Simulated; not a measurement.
All-electron atom: Pa51+ in [Kr] 4d4.

Method: scalar-relativistic Kohn-Sham, exchange-only LDA, spin-polarised, spherical densities, point nucleus; open shells are filled with parallel spins first (spin-orbit coupling, left out, can overturn this in heavy ions); computed with a radial shooting solver on a logarithmic mesh with Libxc functionals.

Energy parts (Ry):
| part | energy |
|---|---|
| total | -50597.3380 |
| kinetic | 59935.2178 |
| electron-nucleus | -119915.4158 |
| Hartree | 10055.0200 |
| exchange | -672.1601 |

Orbitals (lengths in bohr, moments of r in powers of bohr; r(max) is where P^2 peaks):
| orbital | occ. | eigenvalue (Ry) | r(max) | <r^4> |
|---|---|---|---|---|
| 1s up | 1 | -8496.306 | 0.008280 | 2.072e-07 |
| 1s down | 1 | -8496.285 | 0.008280 | 2.072e-07 |
| 2s up | 1 | -1739.155 | 0.04910 | 0.00002847 |
| 2s down | 1 | -1738.716 | 0.04910 | 0.00002846 |
| 2p up | 3 | -1482.061 | 0.04185 | 0.00002565 |
| 2p down | 3 | -1481.676 | 0.04184 | 0.00002564 |
| 3s up | 1 | -575.9719 | 0.1383 | 0.0009611 |
| 3s down | 1 | -575.6624 | 0.1383 | 0.0009590 |
| 3p up | 3 | -503.9731 | 0.1405 | 0.001117 |
| 3p down | 3 | -503.6391 | 0.1405 | 0.001113 |
| 3d up | 5 | -442.3465 | 0.1144 | 0.0008375 |
| 3d down | 5 | -441.9305 | 0.1145 | 0.0008353 |
| 4s up | 1 | -264.4672 | 0.2952 | 0.01433 |
| 4s down | 1 | -263.3890 | 0.2950 | 0.01435 |
| 4p up | 3 | -238.1768 | 0.3098 | 0.01766 |
| 4p down | 3 | -237.1151 | 0.3097 | 0.01771 |
| 4d up | 4 | -213.7780 | 0.3042 | 0.01816 |
| 4d down | 0 | -212.7116 | 0.3041 | 0.01823 |

The highest occupied level is 4d up at -2908.6 eV. Spin moment in Bohr magnetons: 4. For comparison, the ionisation energy in NIST's Atomic Spectra Database is 2968 eV (theoretical). In exact Kohn-Sham theory the highest level is minus the ionisation energy, but local and semilocal functionals leave it too shallow, through self-interaction and a potential that decays too fast; potentials with the right tail come closer.

The run behind this took 0.2 s of wall time on one thread (processor not recorded).
